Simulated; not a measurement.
# Nudged elastic band run: FH8NOSi3

Input file:

```yaml
crystal:
  periodic: [false, false, false]
  atoms:
    - { symbol: "N", position_ang: [-2.970658, -0.052261, -0.818988] }
    - { symbol: Si, position_ang: [-1.375944, 0.542229, -0.436963] }
    - { symbol: Si, position_ang: [0.296751, -1.030708, 0.096732] }
    - { symbol: F, position_ang: [-0.113725, -1.833555, 1.464082] }
    - { symbol: Si, position_ang: [2.38763, 0.023384, 0.348683] }
    - { symbol: O, position_ang: [2.214606, 1.589281, 0.925532] }
    - { symbol: H, position_ang: [-3.080941, -0.652502, -1.628803] }
    - { symbol: H, position_ang: [-3.538889, -0.399411, -0.05415] }
    - { symbol: H, position_ang: [-0.866324, 1.29669, -1.616877] }
    - { symbol: H, position_ang: [-1.529482, 1.473777, 0.715527] }
    - { symbol: H, position_ang: [0.411126, -2.055641, -0.991093] }
    - { symbol: H, position_ang: [3.009853, 0.180539, -0.992917] }
    - { symbol: H, position_ang: [3.303909, -0.790849, 1.205953] }
    - { symbol: H, position_ang: [1.838988, 1.679527, 1.812184] }
basis:
  gaussian: { orbitals: "6-31G*" }
hamiltonian:
  xc: b3lyp
  dispersion: d4
neb:
  order_check: false
  images: 9
  f_tol: 0.05
  max_iterations: 34
  final_atoms:
    - { symbol: "N", position_ang: [-2.48792479, -0.03767041, -0.21951938] }
    - { symbol: Si, position_ang: [-0.92573974, 0.37179161, -0.81128397] }
    - { symbol: Si, position_ang: [0.51085832, -1.40588975, -0.22039254] }
    - { symbol: F, position_ang: [-0.39456061, -2.36524458, 0.75784173] }
    - { symbol: Si, position_ang: [2.54973296, -0.61977216, 0.70502567] }
    - { symbol: O, position_ang: [1.53135435, 0.97811179, 1.519562] }
    - { symbol: H, position_ang: [-3.32531053, 0.5272306, -0.28261743] }
    - { symbol: H, position_ang: [-2.61743043, -0.86428837, 0.35298368] }
    - { symbol: H, position_ang: [-0.91000601, 0.73504899, -2.25928904] }
    - { symbol: H, position_ang: [-0.39978537, 1.65701874, -0.17429519] }
    - { symbol: H, position_ang: [0.77693074, -2.20288483, -1.46110406] }
    - { symbol: H, position_ang: [2.68532881, 0.12862821, -0.63626528] }
    - { symbol: H, position_ang: [0.85530853, 1.39316697, 0.93243674] }
    - { symbol: H, position_ang: [2.13814376, 1.6752532, 1.82581908] }
  initial_path:
    images:
      - { positions_ang: [[-2.970658, -0.052261, -0.818988], [-1.375944, 0.542229, -0.436963], [0.296751, -1.030708, 0.096732], [-0.113725, -1.833555, 1.464082], [2.38763, 0.023384, 0.348683], [2.214606, 1.589281, 0.925532], [-3.080941, -0.652502, -1.628803], [-3.538889, -0.399411, -0.05415], [-0.866324, 1.29669, -1.616877], [-1.529482, 1.473777, 0.715527], [0.411126, -2.055641, -0.991093], [3.009853, 0.180539, -0.992917], [3.303909, -0.790849, 1.205953], [1.838988, 1.679527, 1.812184]] }
      - { positions_ang: [[-2.95417836, -0.04750938, -0.81847316], [-1.36303671, 0.53813263, -0.49369005], [0.25989473, -1.04273909, 0.09196025], [-0.14651989, -1.79369711, 1.47325913], [2.34922454, 0.00769236, 0.32677271], [2.22392169, 1.47940391, 1.04515886], [-3.06312591, -0.68376139, -1.58412866], [-3.47971009, -0.36440423, -0.02552334], [-0.87519594, 1.22271824, -1.70372013], [-1.48632625, 1.5220986, 0.60882337], [0.36549362, -2.09432791, -0.96046994], [2.91669355, 0.27984815, -0.99044282], [3.27791882, -0.52917705, 1.12710879], [1.96184619, 1.47622227, 1.932267]] }
      - { positions_ang: [[-2.93769871, -0.04275776, -0.81795832], [-1.35012943, 0.53403626, -0.55041711], [0.22303847, -1.05477018, 0.0871885], [-0.17931478, -1.75383923, 1.48243626], [2.31081909, -0.00799929, 0.30486241], [2.23323737, 1.36952683, 1.16478573], [-3.04531082, -0.71502078, -1.53945433], [-3.42053118, -0.32939747, 0.00310332], [-0.88406788, 1.14874648, -1.79056327], [-1.4431705, 1.57042021, 0.50211975], [0.31986125, -2.13301482, -0.92984688], [2.8235341, 0.3791573, -0.98796865], [3.25192864, -0.2675051, 1.04826457], [2.08470438, 1.27291755, 2.05235001]] }
      - { positions_ang: [[-2.92121907, -0.03800615, -0.81744347], [-1.33722214, 0.52993989, -0.60714416], [0.1861822, -1.06680127, 0.08241674], [-0.21210966, -1.71398134, 1.49161339], [2.27241363, -0.02369093, 0.28295212], [2.24255306, 1.25964974, 1.28441259], [-3.02749573, -0.74628018, -1.49477999], [-3.36135227, -0.2943907, 0.03172998], [-0.89293982, 1.07477472, -1.8774064], [-1.40001474, 1.61874181, 0.39541612], [0.27422887, -2.17170173, -0.89922382], [2.73037465, 0.47846645, -0.98549447], [3.22593846, -0.00583315, 0.96942036], [2.20756257, 1.06961282, 2.17243301]] }
      - { positions_ang: [[-2.90473943, -0.03325453, -0.81692863], [-1.32431486, 0.52584353, -0.66387122], [0.14932593, -1.07883235, 0.07764499], [-0.24490455, -1.67412346, 1.50079052], [2.23400817, -0.03938258, 0.26104183], [2.25186874, 1.14977266, 1.40403945], [-3.00968064, -0.77753957, -1.45010565], [-3.30217336, -0.25938393, 0.06035664], [-0.90181176, 1.00080296, -1.96424953], [-1.35685899, 1.66706342, 0.28871249], [0.2285965, -2.21038863, -0.86860075], [2.63721521, 0.57777559, -0.98302029], [3.19994828, 0.2558388, 0.89057615], [2.33042075, 0.8663081, 2.29251602]] }
      - { positions_ang: [[-2.88825978, -0.02850291, -0.81641379], [-1.31140757, 0.52174716, -0.72059827], [0.11246967, -1.09086344, 0.07287324], [-0.27769944, -1.63426557, 1.50996765], [2.19560272, -0.05507422, 0.23913154], [2.26118443, 1.03989557, 1.52366631], [-2.99186555, -0.80879896, -1.40543132], [-3.24299446, -0.22437716, 0.0889833], [-0.91068369, 0.92683119, -2.05109267], [-1.31370324, 1.71538502, 0.18200886], [0.18296412, -2.24907554, -0.83797769], [2.54405576, 0.67708474, -0.98054611], [3.1739581, 0.51751075, 0.81173194], [2.45327894, 0.66300337, 2.41259902]] }
      - { positions_ang: [[-2.80819279, -0.03033641, -0.69703491], [-1.23427401, 0.49175605, -0.73873541], [0.1921474, -1.15386871, 0.01422008], [-0.30107167, -1.78046137, 1.35954246], [2.26642877, -0.16801381, 0.33231036], [2.11521841, 1.02753882, 1.52284545], [-3.05855455, -0.54159305, -1.18086854], [-3.11788165, -0.3523594, 0.14178337], [-0.91054816, 0.88847475, -2.09273194], [-1.13091966, 1.70371176, 0.11074805], [0.30175745, -2.2398374, -0.96260297], [2.57231037, 0.56739344, -0.91168995], [2.71022819, 0.69264199, 0.8358729], [2.39025191, 0.86545334, 2.29524303]] }
      - { positions_ang: [[-2.72812579, -0.03216991, -0.57765603], [-1.15714044, 0.46176494, -0.75687255], [0.27182513, -1.21687397, -0.04443307], [-0.32444391, -1.92665718, 1.20911728], [2.33725481, -0.2809534, 0.42548919], [1.9692524, 1.01518206, 1.52202459], [-3.12524354, -0.27438714, -0.95630576], [-2.99276884, -0.48034165, 0.19458345], [-0.91041262, 0.85011831, -2.13437122], [-0.94813609, 1.69203851, 0.03948724], [0.42055077, -2.23059926, -1.08722824], [2.60056498, 0.45770213, -0.84283378], [2.24649827, 0.86777324, 0.86001386], [2.32722487, 1.0679033, 2.17788704]] }
      - { positions_ang: [[-2.64805879, -0.03400341, -0.45827714], [-1.08000687, 0.43177383, -0.77500969], [0.35150286, -1.27987923, -0.10308623], [-0.34781614, -2.07285298, 1.0586921], [2.40808086, -0.39389298, 0.51866802], [1.82328638, 1.0028253, 1.52120373], [-3.19193254, -0.00718123, -0.73174299], [-2.86765604, -0.60832389, 0.24738353], [-0.91027709, 0.81176187, -2.17601049], [-0.76535252, 1.68036525, -0.03177357], [0.5393441, -2.22136112, -1.21185351], [2.62881959, 0.34801083, -0.77397761], [1.78276836, 1.04290448, 0.88415482], [2.26419783, 1.27035327, 2.06053106]] }
      - { positions_ang: [[-2.56799179, -0.03583691, -0.33889826], [-1.00287331, 0.40178272, -0.79314683], [0.43118059, -1.34288449, -0.16173939], [-0.37118838, -2.21904878, 0.90826691], [2.47890691, -0.50683257, 0.61184684], [1.67732036, 0.99046855, 1.52038287], [-3.25862153, 0.26002469, -0.50718021], [-2.74254323, -0.73630613, 0.3001836], [-0.91014155, 0.77340543, -2.21764976], [-0.58256895, 1.66869199, -0.10303438], [0.65813742, -2.21212297, -1.33647879], [2.6570742, 0.23831952, -0.70512145], [1.31903845, 1.21803573, 0.90829578], [2.2011708, 1.47280324, 1.94317507]] }
      - { positions_ang: [[-2.48792479, -0.03767041, -0.21951938], [-0.92573974, 0.37179161, -0.81128397], [0.51085832, -1.40588975, -0.22039254], [-0.39456061, -2.36524458, 0.75784173], [2.54973296, -0.61977216, 0.70502567], [1.53135435, 0.97811179, 1.519562], [-3.32531053, 0.5272306, -0.28261743], [-2.61743043, -0.86428837, 0.35298368], [-0.91000601, 0.73504899, -2.25928904], [-0.39978537, 1.65701874, -0.17429519], [0.77693074, -2.20288483, -1.46110406], [2.68532881, 0.12862821, -0.63626528], [0.85530853, 1.39316697, 0.93243674], [2.13814376, 1.6752532, 1.82581908]] }
```

Run as:

```bash
$ dft run input.yaml --threads 2 --pin off --max-ram 3072MiB --backend cpu --events-out ev --progress --plain --runs-dir out
```

Output, in part (warnings, iteration lines):

```
NEB end point (image 0): max|allowed force component| = 1.579e-2 eV/Å (the criterion of neb.relax_end_points is 1.000e-2)
WARN: NEB end point (image 10): max|allowed force component| = 2.160e-1 eV/Å (the criterion of neb.relax_end_points is 1.000e-2). That is over neb.f_tol: it is no minimum, so the barrier can be far off. Relax it first
NEB iter   1: max|band force component| = 7.101e1 eV/Å  barrier→ = 24.2500 eV  barrier← = 22.2149 eV  Δτ_max = 0.2000 Å  (303 SCF iters)
NEB iter   2: max|band force component| = 1.737e1 eV/Å  barrier→ = 6.9739 eV  barrier← = 4.9389 eV  Δτ_max = 0.2000 Å  (278 SCF iters)
NEB iter   3: max|band force component| = 8.094e0 eV/Å  barrier→ = 4.7646 eV  barrier← = 2.7296 eV  Δτ_max = 0.2000 Å  (256 SCF iters)
NEB iter   4: max|band force component| = 3.559e0 eV/Å  barrier→ = 3.6386 eV  barrier← = 1.6036 eV  Δτ_max = 0.1984 Å  (262 SCF iters)
NEB iter   5: max|band force component| = 1.667e0 eV/Å  barrier→ = 3.1361 eV  barrier← = 1.1010 eV  Δτ_max = 0.1996 Å  (260 SCF iters)
NEB iter   6: max|band force component| = 3.588e0 eV/Å  barrier→ = 3.1367 eV  barrier← = 1.1017 eV  Δτ_max = 0.1007 Å  (261 SCF iters)
NEB iter   7: max|band force component| = 1.739e0 eV/Å  barrier→ = 3.0410 eV  barrier← = 1.0059 eV  Δτ_max = 0.1891 Å  (261 SCF iters)
NEB iter   8: max|band force component| = 7.880e-1 eV/Å  barrier→ = 3.4206 eV  barrier← = 1.3856 eV  Δτ_max = 0.2000 Å  (257 SCF iters)
NEB iter   9: max|band force component| = 2.680e0 eV/Å  barrier→ = 3.5476 eV  barrier← = 1.5125 eV  Δτ_max = 0.1002 Å  (262 SCF iters)
NEB iter  10: max|band force component| = 5.389e-1 eV/Å  barrier→ = 3.5551 eV  barrier← = 1.5200 eV  Δτ_max = 0.1415 Å  (255 SCF iters)
NEB iter  11: max|band force component| = 1.851e0 eV/Å  barrier→ = 3.6498 eV  barrier← = 1.6147 eV  CI = image 5  Δτ_max = 0.2000 Å  (260 SCF iters)
NEB iter  12: max|band force component| = 1.839e0 eV/Å  barrier→ = 3.4307 eV  barrier← = 1.3957 eV  CI = image 5  Δτ_max = 0.2000 Å  (261 SCF iters)
NEB iter  13: max|band force component| = 1.386e0 eV/Å  barrier→ = 3.4194 eV  barrier← = 1.3844 eV  CI = image 5  Δτ_max = 0.1990 Å  (265 SCF iters)
NEB iter  14: max|band force component| = 6.145e-1 eV/Å  barrier→ = 3.4062 eV  barrier← = 1.3711 eV  CI = image 5  Δτ_max = 0.1984 Å  (259 SCF iters)
NEB iter  15: max|band force component| = 4.193e-1 eV/Å  barrier→ = 3.3440 eV  barrier← = 1.3090 eV  CI = image 5  Δτ_max = 0.1477 Å  (249 SCF iters)
NEB iter  16: max|band force component| = 4.430e-1 eV/Å  barrier→ = 3.3016 eV  barrier← = 1.2666 eV  CI = image 5  Δτ_max = 0.0745 Å  (254 SCF iters)
NEB iter  17: max|band force component| = 3.941e-1 eV/Å  barrier→ = 3.2802 eV  barrier← = 1.2452 eV  CI = image 5  Δτ_max = 0.0747 Å  (247 SCF iters)
NEB iter  18: max|band force component| = 2.120e-1 eV/Å  barrier→ = 3.2641 eV  barrier← = 1.2290 eV  CI = image 5  Δτ_max = 0.0741 Å  (253 SCF iters)
NEB iter  19: max|band force component| = 1.542e-1 eV/Å  barrier→ = 3.2544 eV  barrier← = 1.2193 eV  CI = image 5  Δτ_max = 0.0744 Å  (250 SCF iters)
NEB iter  20: max|band force component| = 2.382e-1 eV/Å  barrier→ = 3.2488 eV  barrier← = 1.2138 eV  CI = image 5  Δτ_max = 0.0372 Å  (246 SCF iters)
NEB iter  21: max|band force component| = 2.541e-1 eV/Å  barrier→ = 3.2443 eV  barrier← = 1.2092 eV  CI = image 5  Δτ_max = 0.0186 Å  (244 SCF iters)
NEB iter  22: max|band force component| = 2.351e-1 eV/Å  barrier→ = 3.2430 eV  barrier← = 1.2080 eV  CI = image 5  Δτ_max = 0.0186 Å  (245 SCF iters)
NEB iter  23: max|band force component| = 1.132e-1 eV/Å  barrier→ = 3.2418 eV  barrier← = 1.2067 eV  CI = image 5  Δτ_max = 0.0372 Å  (236 SCF iters)
NEB iter  24: max|band force component| = 5.693e-2 eV/Å  barrier→ = 3.2393 eV  barrier← = 1.2042 eV  CI = image 5  Δτ_max = 0.0740 Å  (245 SCF iters)
NEB iter  25: max|band force component| = 1.017e-1 eV/Å  barrier→ = 3.2348 eV  barrier← = 1.1997 eV  CI = image 5  Δτ_max = 0.0372 Å  (245 SCF iters)
NEB iter  26: max|band force component| = 9.146e-2 eV/Å  barrier→ = 3.2327 eV  barrier← = 1.1976 eV  CI = image 5  Δτ_max = 0.0372 Å  (250 SCF iters)
NEB iter  27: max|band force component| = 6.536e-2 eV/Å  barrier→ = 3.2307 eV  barrier← = 1.1956 eV  CI = image 5  Δτ_max = 0.0371 Å  (251 SCF iters)
NEB iter  28: max|band force component| = 6.664e-2 eV/Å  barrier→ = 3.2288 eV  barrier← = 1.1937 eV  CI = image 5  Δτ_max = 0.0372 Å  (252 SCF iters)
NEB iter  29: max|band force component| = 7.407e-2 eV/Å  barrier→ = 3.2270 eV  barrier← = 1.1919 eV  CI = image 5  Δτ_max = 0.0186 Å  (253 SCF iters)
NEB iter  30: max|band force component| = 7.115e-2 eV/Å  barrier→ = 3.2261 eV  barrier← = 1.1911 eV  CI = image 5  Δτ_max = 0.0186 Å  (223 SCF iters)
NEB iter  31: max|band force component| = 6.785e-2 eV/Å  barrier→ = 3.2253 eV  barrier← = 1.1902 eV  CI = image 5  Δτ_max = 0.0185 Å  (216 SCF iters)
NEB iter  32: max|band force component| = 7.171e-2 eV/Å  barrier→ = 3.2245 eV  barrier← = 1.1894 eV  CI = image 5  Δτ_max = 0.0186 Å  (233 SCF iters)
NEB iter  33: max|band force component| = 9.772e-2 eV/Å  barrier→ = 3.2237 eV  barrier← = 1.1886 eV  CI = image 5  Δτ_max = 0.0371 Å  (228 SCF iters)
NEB iter  34: max|band force component| = 1.319e-1 eV/Å  barrier→ = 3.2221 eV  barrier← = 1.1871 eV  CI = image 5  Δτ_max = 0.0744 Å  (258 SCF iters)
Error: NEB band did not converge after 34 iterations: max|band force component| = 1.32e-1 eV/Å (threshold 5.0e-2); raise `neb.max_iterations` in a new run, which can start from the last band evaluated (`neb.initial_path`, with `crystal.atoms` and `neb.final_atoms` set to its first and last images), …
```

It did not converge within its limit. The band didn't meet its force threshold, so its energies are provisional: the largest band force was still 0.13 eV/Å, and over the last iterations the top stayed at 3.22 eV. The end points aren't both relaxed to the band's threshold either. The orbitals stay closed-shell, which can raise the energy where a bond breaks towards radicals; this wasn't checked here.

Final band (atoms are numbered from 1 in the order of the input):

| image | path coordinate (Å) | energy (eV) | Si5–H13 (Å) | O6–H13 (Å) |
| --- | --- | --- | --- | --- |
| 0 | 0.00 | 0.00 | 1.50 | 2.63 |
| 1 | 0.56 | 0.00 | 1.50 | 2.63 |
| 2 | 1.12 | 0.02 | 1.49 | 2.63 |
| 3 | 1.68 | 0.15 | 1.49 | 2.49 |
| 4 | 2.28 | 1.36 | 1.49 | 1.95 |
| 5 | 2.87 | 3.22 | 1.64 | 1.31 |
| 6 | 4.38 | 2.16 | 2.60 | 0.97 |
| 7 | 5.91 | 2.19 | 2.63 | 0.97 |
| 8 | 7.43 | 2.19 | 2.64 | 0.97 |
| 9 | 8.95 | 2.10 | 2.70 | 0.98 |
| 10 | 10.47 | 2.04 | 2.64 | 0.99 |

Run time: 18 min on 2 threads of Intel(R) Xeon(R) Platinum 8488C (Sapphire Rapids), with other jobs on the host, peak memory 0.33 GiB.
